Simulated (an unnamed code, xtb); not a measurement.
One start relaxed at several levels (xtb for GFN2-xTB, else the unnamed code in def2-SVP; the unnamed code runs restricted): cyclohexasilane (intended: SMILES [SiH2]1[SiH2][SiH2][SiH2][SiH2][SiH2]1), all coordinates scaled by 1.25.

```xyz
18

Si    -1.9885    -1.9192     0.4809
Si    -2.6735     0.7824    -0.3492
Si    -0.5359     1.9671    -1.9253
Si     1.9897     1.9202    -0.4824
Si     2.6704    -0.7789     0.3542
Si     0.5330    -1.9672     1.9297
H     -1.7931    -2.9481    -1.0348
H     -3.3504    -2.7585     1.3843
H     -4.3105     0.8825    -1.1765
H     -2.9069     1.8067     1.1642
H     -0.3312     0.9618    -3.4548
H     -0.9589     3.6331    -2.5731
H      3.3507     2.7481    -1.3989
H      1.8106     2.9632     1.0257
H      4.3096    -0.8849     1.1768
H      2.8962    -1.8038    -1.1592
H      0.3309    -0.9702     3.4655
H      0.9578    -3.6347     2.5728
```
Charge 0, spin multiplicity 1.

PBE started from a stationary point reached with GFN2-xTB; PBE0 started from a stationary point reached with GFN2-xTB. Bonds are judged by distance (1.2 times the sum of covalent radii, 1.32 for bridging hydrogen, 1.5 where pieces are held stiffly; atoms across a flat four-ring of two O, N, S or halogen bridges, and doubly bridged s-block atoms, are not joined).

```
level     first stationary point  lowering from it (kcal/mol)  final structure  point group  Si–Si bonds (Å)  Si–H bonds (Å)  lowest mode (cm⁻¹)  rough cost (core-s, shared machine)
--------  ----------------------  ---------------------------  ---------------  -----------  ---------------  --------------  ------------------  -----------------------------------
GFN2-xTB                 minimum                          0.0       same bonds          D3d            2.326  1.469 to 1.473                  44                                    -
PBE                      minimum                          0.0       same bonds          D3d   2.360 to 2.361           1.509                  59       600 (from a pre-relaxed start)
PBE0                     minimum                          0.0       same bonds          D3d              ___             ___                  60      1000 (from a pre-relaxed start)
```

Estimate the withheld PBE0 entries.


- PBE0, Si–Si bonds (Å): 2.351
- PBE0, Si–H bonds (Å): 1.498
